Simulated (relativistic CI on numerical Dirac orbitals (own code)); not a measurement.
Cn95+: sensitivity of the levels to the model

Base calculation: Dirac-Coulomb-Breit CI, KLI orbitals optimised for each configuration, model QED (radiative potential, 1s self-energy scaled to tabulated hydrogen-like ionisation energies up to Z = 110 and extrapolated), unscaled Slater integrals.

Configurations in the expansion (outside the closed core [Ne]): 3s²3p⁵, 3s²3p⁴3d, 3s3p⁶, 3s3p⁵3d, 3s3p⁴3d², 3p⁶3d, 3s²3p⁴4s, 3s²3p³3d4p, 3s²3p⁴4p, 3s3p⁴3d4s, 3s²3p⁴4d, 3p⁶4s, 3s²3p⁴4f, 3s3p⁵4s, 3p⁶4p, 3s3p⁵4p, 3p⁵3d4p, 3s²3p⁴5s, 3s3p⁵4d, 3s²3p³4s4p, 3s3p⁵4f, 3s²3p⁴5p, 3s²3p⁴5d, 3s²3p⁴5f, 3s²3p⁴5g, 3s3p⁴4s², 3s²3p⁴6s, 3s²3p⁴6p, 3s²3p³3d², 3s²3p²3d³, 3s3p³3d³, 3s²3p²3d²4s, 3s²3p²3d²4p, 3s²3p²3d²4d, 3p⁵3d², 3p⁴3d³, 3p⁴3d²4s, 3p⁴3d²4p, 3p⁴3d²4d, 3s²3p³3d4s, 3s3p³3d²4s, 3s²3p²3d4s², 3s²3p²3d4s4p, 3s²3p²3d4s4d, 3p⁵3d4s, 3p⁴3d4s², 3p⁴3d4s4p, 3p⁴3d4s4d, 3s²3p³4s², 3s3p³3d4s², 3s²3p²4s²4p, 3s²3p²4s²4d, 3s²3p³4p², 3s²3p²3d4p², 3s3p³3d4p², 3s²3p²4s4p², 3s²3p²4p³, 3s²3p²4p²4d. Double excitations out of closed p, d and f shells are left out; levels of such configurations are missing from the list, as are those of other unlisted configurations, and high levels can miss mixing partners. These lack a partner that the ground configuration has and come out too high: 3s²3p⁴4f, 3s3p⁵4p, 3s²3p⁴5s, 3s3p⁵4d, 3s3p⁵4f.

The lowest level and the first level of each name with at least 55 % of one term (blank where a level has no safe partner in the second run):

```json
{"Level": "3s²3p⁵ ²P°3/2", "Base (eV)": "0.00", "Shift (eV)": "0.00"}
{"Level": "3s²3p⁴3d ⁴F9/2", "Base (eV)": "942.19", "Shift (eV)": "+1.29"}
{"Level": "3s²3p⁴3d ²P1/2", "Base (eV)": "961.16", "Shift (eV)": "-0.10"}
{"Level": "3s²3p⁴3d ²D5/2", "Base (eV)": "994.05", "Shift (eV)": "-3.36"}
{"Level": "3s²3p⁵ ²P°1/2", "Base (eV)": "2946.01", "Shift (eV)": "+0.85"}
```

At this charge energies of transitions that change n are usually good to better than 1 %, and those within a shell (Δn = 0) to a few per cent.

(1) One thing was changed in a second run, which moved the levels as shown. Which?
A. QED terms removed
B. Breit term removed
C. configuration mixing switched off
D. only the first 3 configurations
E. valence Slater integrals scaled by 0.9

## Answers

(1) E. Valence Slater integrals scaled by 0.9. Scaling acts on the splittings between terms and on the mixing, and leaves the fine structure of pure LS terms nearly alone; in jj coupling it moves the levels of one term differently.

LS names give the leading component of a level, which can be under half, so a name can repeat, a term be missing and a line seem to break the LS rules.

Cost: two timed runs behind this took 24 s of wall time each, on one thread of Arm Neoverse N1. The hosts were shared, so the times are rough.
